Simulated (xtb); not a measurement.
Here is a job for xtb.
```
$ xtb mol.xyz --gfn 2 --opt vtight --json

# file mol.xyz
3

C     -1.26981640     0.09129850     0.02679931
C     -0.02047152     0.04295884     0.01974705
C      1.26617480    -0.03502906    -0.01123574
```

### Question
What total energy at the end of the optimisation does GFN2-xTB give?

### Answer
-6.091374 Ha

### Question
Predict the HOMO-LUMO gap from GFN2-xTB.

### Answer
1.31 eV
